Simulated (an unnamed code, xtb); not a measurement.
## C4H10OSe: 7 structures ranked

7 gas-phase structures of C4H10OSe, from a drawn sample of its isomers (lower ones may exist). Each was relaxed with GFN2-xTB; where two conformers were screened, the lower at r2SCAN-D4/def2-SVP is listed:

A. `CO[C@H](C)[Se]C`, a singlet
B. `CC[Se]COC`, a singlet
C. `CCOC[Se]C`, a singlet
D. `OCCCC[SeH]`, a singlet
E. `COCC[Se]C`, a singlet
F. `CCC[Se@](C)=O`, a singlet
G. `COC[C@H](C)[SeH]`, a singlet

Task: Estimate their order in r2SCAN-D4/def2-SVP energy at these geometries, lowest first.

Result: Calculated order at r2SCAN-D4/def2-SVP: D (0.0), C (26.0), G (26.9), B (29.0), A (35.2), E (38.4), F (132.3) kJ/mol. Less than 1 kcal/mol parts C and G; G and B; A and E, so the order within those pairs means little.

Energies above the lowest of each column, in kJ/mol; the last columns are at B3LYP/def2-SVP geometries and were run for some of them only (a dash: not run or not comparable):

```csv
structure,GFN2-xTB,HF/STO-3G,r2SCAN-D4/def2-SVP,B3LYP/def2-SVP,CCSD(T)/def2-SVP + ΔMP2/def2-TZVPP
D,0.0,30.1,0.0,0.0,0.0
C,5.2,0.0,26.0,22.1,31.2
G,7.6,18.1,26.9,24.7,33.1
B,3.0,4.4,29.0,26.4,35.4
A,7.6,3.7,35.2,31.8,–
E,19.0,2.1,38.4,29.0,37.1
F,39.6,449.5,132.3,–,–
```

CCSD(T)/def2-SVP + ΔMP2/def2-TZVPP puts D lowest of those it was run on; HF/STO-3G picks C. Flexible structures stand in one conformer each, not always the lowest. Frequencies (GFN2-xTB) were run for B, C, D, E, G alone. The ΔMP2 step shifts differences by up to 16.7 kJ/mol, which makes them less sure. ΔMP2 is the change of the MP2 energy from the smaller to the larger basis.

Over these structures GFN2-xTB departs from r2SCAN-D4/def2-SVP by 18.1 kJ/mol on average once a common shift is removed. The r2SCAN-D4/def2-SVP energy: about 2.2 s on a shared host (unnamed code).

Hardware used for the timed runs behind this: 4 threads of Arm Neoverse V1. The machines were shared with other jobs. The unnamed code was a development build.
